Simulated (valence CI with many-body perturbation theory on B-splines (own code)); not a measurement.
The numbers below are computed, except where a source is named.
**A CI+MBPT run for Db92+**

The program does CI of the valence electrons with many-body perturbation theory for a frozen closed Dirac-Fock core.

Command, and the settings that its task file holds:

```sh
python run_cv.py task.json out
```

```
atom Db  Z=105  mass_number=268  rms_radius_fm=5.9599
core [Ne] 3s1
valence 3s2 3p1
avg = 1
basis = S
breit = 1
cap = 10000
capref = 1200
cscale = 1
de = 0.0
dress = 0
eps = 2e-08
extrap = 1
h = 0.27
hh = 1
l2 = 3
lcore = 6
maxit = 60
n2 = 5
natural = 1
nlev = 20
nno = [3, 3, 3, 2, 1]
nroot = 26
nsp = [3, 3, 2, 1, 0]
pt2 = 1
qed = 1
rpa = 1
s1 = 1
s2 = 1
s3 = 1
screen = 1
tol = 2e-05
whole = 1
```

What became of the run, and why?

It gave no result: the perturbation theory needs a core of closed shells. The program said: "the core must hold closed shells only".
